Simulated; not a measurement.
Relaxation of CH4Cl2OSi (9 atoms, charge 0, multiplicity 1), to a largest force component of 0.03 eV/Å in at most 50 steps.

Computed with an electronic-structure code, RKS r2SCAN/6-31G*.

```xyz
9
Properties=species:S:1:pos:R:3
Si -0.896 0.082 0.243
H 1.424 -0.217 1.531
O 1.924 0.011 0.711
C 2.595 -1.176 0.264
H 1.890 -1.961 -0.042
H 3.189 -0.878 -0.604
H 3.268 -1.561 1.045
Cl -0.982 1.698 -1.087
Cl -0.792 -1.561 -1.086
```

**Question.** Where does it end, and by what steps?

**Answer.** The forces met the threshold. The force dipped under the threshold on the way, but the program's further checks kept it going. After 14 steps the energy has fallen by 0.486 eV; Cl8 moved furthest, 1.35 Å. Joined: Si1–O3 (2.86 → 2.07 Å).

```json
{"step": "0", "energy less start (eV)": "0.0000", "largest force component (eV/Å)": "0.878", "accepted": "yes"}
{"step": "1", "energy less start (eV)": "-0.1241", "largest force component (eV/Å)": "1.658", "accepted": "yes"}
{"step": "2", "energy less start (eV)": "-0.2434", "largest force component (eV/Å)": "1.482", "accepted": "yes"}
{"step": "3", "energy less start (eV)": "-0.3364", "largest force component (eV/Å)": "0.487", "accepted": "yes"}
{"step": "4", "energy less start (eV)": "-0.3846", "largest force component (eV/Å)": "0.307", "accepted": "yes"}
{"step": "5", "energy less start (eV)": "-0.4142", "largest force component (eV/Å)": "0.226", "accepted": "yes"}
{"step": "6", "energy less start (eV)": "-0.4163", "largest force component (eV/Å)": "0.528", "accepted": "yes"}
{"step": "7", "energy less start (eV)": "-0.4452", "largest force component (eV/Å)": "0.339", "accepted": "yes"}
{"step": "8", "energy less start (eV)": "-0.4773", "largest force component (eV/Å)": "0.129", "accepted": "yes"}
{"step": "9", "energy less start (eV)": "-0.4815", "largest force component (eV/Å)": "0.104", "accepted": "yes"}
{"step": "10", "energy less start (eV)": "-0.4728", "largest force component (eV/Å)": "0.247", "accepted": "no"}
{"step": "11", "energy less start (eV)": "-0.4853", "largest force component (eV/Å)": "0.082", "accepted": "yes"}
{"step": "12", "energy less start (eV)": "-0.4853", "largest force component (eV/Å)": "0.101", "accepted": "no"}
{"step": "13", "energy less start (eV)": "-0.4856", "largest force component (eV/Å)": "0.013", "accepted": "yes"}
{"step": "14", "energy less start (eV)": "-0.4856", "largest force component (eV/Å)": "0.018", "accepted": "yes"}
```

```xyz
9
Properties=species:S:1:pos:R:3
Si -0.560 0.177 0.260
H 1.205 -0.787 1.786
O 1.329 -0.297 0.954
C 2.354 -0.957 0.149
H 2.061 -1.989 -0.065
H 2.411 -0.381 -0.774
H 3.300 -0.905 0.693
Cl 0.290 1.320 -1.333
Cl -0.773 -1.744 -0.696
```

Whether the end is a true minimum wasn't checked by a vibrational analysis.

The run took 30 s on 2 threads of Intel(R) Xeon(R) 6975P-C (Granite Rapids) (shared host), peak memory 0.19 GiB.
